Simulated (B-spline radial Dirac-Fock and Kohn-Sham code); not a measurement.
**Auger decay of the 4f5/2 hole in U**

System: the free uranium atom in the configuration 1s2 2s2 2p6 3s2 3p6 3d10 4s2 4p6 4d10 4f14 5s2 5p6 5d10 5f4 6s2 6p6 7s2 (not the ground configuration).

Input file task.json (cfg lists n, l and occupation; rrms is the nuclear radius in fm):

```json
{"items": [{
  "Z": 92,
  "q": 0,
  "cfg": [[1, 0, 2], [2, 0, 2], [2, 1, 6], [3, 0, 2], [3, 1, 6], [3, 2, 10], [4, 0, 2], [4, 1, 6], [4, 2, 10], [4, 3, 14], [5, 0, 2], [5, 1, 6], [5, 2, 10], [5, 3, 4], [6, 0, 2], [6, 1, 6], [7, 0, 2]],
  "A": 238,
  "rrms": 5.8571,
  "do": ["binding", "quiet", "decay"],
  "holes": ["K", "L1", "L2", "L3", "M1", "M2", "M3", "M4", "M5", "N1", "N2", "N3", "N4", "N5", "N6", "N7"]
}]}
```

Command: `python xray_run.py task.json out`

These are calculated numbers from a radial B-spline solver; the model is a relativistic independent-particle model: LDA orbitals of the hole state, radiative multipoles to third order, Auger rates from the Coulomb interaction with a continuum orbital, Dirac-Fock energies. Kinetic energies are configuration averages from the vacuum level; the two-hole energies are estimated from single-hole states.

```
transition  kinetic energy (eV)  width (meV)  share (%)
   N6-O2O4                 8.87         7.78        2.8
   N6-O2O5                14.74         7.93        2.9
   N6-O1O6                48.03         16.2        5.9
   N6-O3O4                61.00         24.7        8.9
   N6-O2P1                66.41         5.57        2.0
   N6-O3O5                70.40         20.7        7.5
   N6-O2P3                97.73         5.47        2.0
   N6-O2O6                114.8         16.6        6.0
   N6-O4O4                161.8         8.64        3.1
   N6-O3O6                168.5         26.4        9.6
   N6-O4O5                169.6         14.4        5.2
   N6-O4P2                242.4         4.38        1.6
   N6-O4O6                269.6         24.8        9.0
   N6-O4O7                269.8         5.01        1.8
   N6-O5O6                277.1         34.7       12.5
   N6-O6O7                375.6         5.59        2.0
```

The listed channels hold 83 % of the non-radiative rate. Summed by principal shells, of 0.277 eV in all: NOO 82.1 %, NOP 17.0 %, NOQ 0.6 %, NPP 0.3 %.
